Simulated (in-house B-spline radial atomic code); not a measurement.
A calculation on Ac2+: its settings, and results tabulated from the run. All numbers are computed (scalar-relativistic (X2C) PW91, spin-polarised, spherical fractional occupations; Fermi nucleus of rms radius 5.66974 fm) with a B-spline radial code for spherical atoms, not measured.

Command:
```bash
python run_scf.py task.json out
```
Settings (nuclear radius in fm, mass in u):
```
Z                89
configuration    [Rn] 7s1
hamiltonian      x2c
method           pw91,pw91
spin_polarised   True
nucleus          fermi
rms_radius       5.66974
atomic_mass      227.02775
speed_of_light   137.035999084
```

Output (hartree, bohr):
```
 radial grid: 80 intervals, B-splines of order 8, outer radius 60 bohr

 iter        energy (Eh)    residual
    1      -25710.516912    1.23e+00
    2      -25713.116451    1.32e-01
    3      -25713.569519    3.97e-02
    4      -25713.610626    1.67e-02
    5      -25713.613973    4.30e-03
    6      -25713.614655    1.05e-03
    7      -25713.614682    1.14e-04
    8      -25713.614682    3.09e-05
    9      -25713.614682    3.23e-06
   10      -25713.614682    2.97e-07

 total energy                    -25713.61468
 kinetic                           30978.1091
 electron-nucleus                 -65881.2658
 Hartree                            9648.3933
 exchange-correlation               -458.8512

 orbital      occ     eigenvalue          <r>       <r^2>       <1/r>       r_max
 1s up      1.000     -3916.4984    0.0134102 0.000258398      132.42    0.007555
 1s down    1.000     -3916.4979    0.0134102 0.000258398      132.42    0.007555
 2s up      1.000      -723.2385    0.0592205  0.00422695     31.5339     0.05059
 2s down    1.000      -723.2383    0.0592205  0.00422695     31.5339     0.05059
 2p up      3.000      -612.0172     0.054824  0.00369932     23.6985      0.0422
 2p down    3.000      -612.0171     0.054824  0.00369932     23.6985      0.0422
 3s up      1.000      -180.7900     0.154627   0.0275173     11.1787      0.1437
 3s down    1.000      -180.7898     0.154627   0.0275173     11.1787      0.1437
 3p up      3.000      -149.4615     0.157633   0.0289462      9.1338      0.1449
 3p down    3.000      -149.4613     0.157633   0.0289462      9.1338      0.1449
 3d up      5.000      -118.9206     0.144139   0.0243012     8.31143      0.1186
 3d down    5.000      -118.9204     0.144139   0.0243012     8.31143      0.1186
 4s up      1.000       -45.3119     0.337727    0.128899     4.68908       0.321
 4s down    1.000       -45.3116     0.337726    0.128898     4.68909       0.321
 4p up      3.000       -34.9897     0.361128    0.148283     3.95754      0.3402
 4p down    3.000       -34.9894     0.361127    0.148282     3.95756      0.3402
 4d up      5.000       -23.5706     0.377485    0.164182     3.51691      0.3451
 4d down    5.000       -23.5702     0.377483     0.16418     3.51693       0.345
 5s up      1.000       -10.1253     0.715144     0.57188     2.01866      0.6754
 5s down    1.000       -10.1246     0.715122    0.571838      2.0187      0.6754
 5p up      3.000        -6.9879     0.802479    0.723093     1.69946      0.7471
 5p down    3.000        -6.9871     0.802416    0.722972     1.69958      0.7471
 4f up      7.000       -11.5489     0.379033    0.169063     3.15207      0.3022
 4f down    7.000       -11.5485     0.379029    0.169059     3.15209      0.3022
 5d up      5.000        -3.4539     0.961714     1.05199     1.37352      0.8581
 5d down    5.000        -3.4525     0.961559     1.05163     1.37376       0.858
 6s up      1.000        -1.9982       1.5974      2.8482     0.83516       1.464
 6s down    1.000        -1.9948       1.5947     2.83688    0.836282       1.464
 6p up      3.000        -1.2521      1.94284     4.23408    0.664353       1.738
 6p down    3.000        -1.2450      1.93192     4.18342    0.668034       1.736
 7s up      1.000        -0.5518       3.6941      15.164    0.345013       3.406
```

Cost of the run: 0.52 s on 1 thread of Arm Neoverse V1, on a shared host.

One-electron X2C: radii and densities carry no picture-change correction, so inner-shell <1/r> comes out high (for 1s by about 2 % at Z = 33, 5 % at 54, 10 % at 75, 30 % at 118) and <r> low.
